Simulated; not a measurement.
Reactions of C4H11InO2S, SMILES `C[O][In]([SH])[O]C(C)C`.

Calculated with an electronic-structure code (gas phase, PBE0-D4/def2-TZVP geometries, no zero-point term in ΔE). CBS: MP2 limit from def2 TZ/QZ plus the TZ coupled-cluster correction, frozen cores. This one scheme is used for every species, atoms too. DFT in def2-TZVPP. B3LYP here is the variant with VWN-RPA as its local correlation; programs differ in this. No spin–orbit coupling; open shells (•) take unrestricted orbitals. Spin–orbit coupling would lower the free atoms: a little for C, O, S; strongly for In. def2 core potentials past Kr. For Cd, In outer-core shells are correlated without core-valence functions, so the limit isn't a true one: a few kJ/mol of doubt a bond, and 10 to 20 or more in all where bonds break to atoms. Each species was taken in one conformer, which may not be the lowest.

```
                                                                               reaction  PBE-D4 (kcal/mol)  r2SCAN-D4 (kcal/mol)  B3LYP-D4 (kcal/mol)  ωB97X-V (kcal/mol)  CCSD(T)/CBS(def2) (kcal/mol)
                        `C[O][In]([SH])[O]C(C)C` + H₂O → `C[O][In]([OH])[O]C(C)C` + H₂S               16.2                  16.1                 16.0                15.2                          16.2
`C[O][In]([SH])[O]C(C)C` + `[NH2][Cd][OH]` → `CC(C)[O][Cd][NH2]` + `C[O][In]([OH])[SH]`                0.1                   0.0                  0.2                 0.1                           1.3
                               `C[O][In]([SH])[O]C(C)C` → `C[O][In][SH]`• + `CC(C)[O]`•               67.6                  67.1                 66.2                74.7                          80.9
                              `C[O][In]([SH])[O]C(C)C` → 4 C• + 11 H• + In• + 2 O• + S•             1706.8                1679.2               1667.1              1679.2                        1680.0
     `C[O][In]([SH])[O]C(C)C` + `O[SiH](F)F` → `CC(C)O[SiH](F)F` + `C[O][In]([OH])[SH]`                1.3                   1.1                  0.4                 0.4                           1.6
                               `C[O][In]([SH])[O]C(C)C` → `C[O][In]([OH])[SH]` + `C=CC`               18.1                  18.9                 15.7                19.9                          17.2
```

Largest T1 diagnostic: 0.021, for `C[O][In][SH]`•.

Wall times of runs on species here (3 to 19 atoms): PBE0-D4/def2-TZVPP single point (12 runs), 0.2 to 23 s each on 2 to 4 threads, plus one NVIDIA H100 GPU for 4 of the runs; B3LYP-D4/def2-TZVPP single point (12 runs), 0.25 to 18 s each on 2 to 4 threads, plus one NVIDIA H100 GPU for 4 of the runs; CCSD(T)/def2-TZVPP single point (12 runs), 0.3 s to 9.3 min each on 2 to 4 threads, plus one NVIDIA H100 GPU for 6 of the runs; PBE0-D4/def2-TZVP vibrational analysis (8 runs), 0.8 s to 2.6 min each on 2 to 4 threads, plus one NVIDIA H100 GPU for one of the runs. They ran on AMD EPYC 7R13 or AMD EPYC 9R45 (where recorded). Some hosts and some GPUs were shared, and the program was a development build.
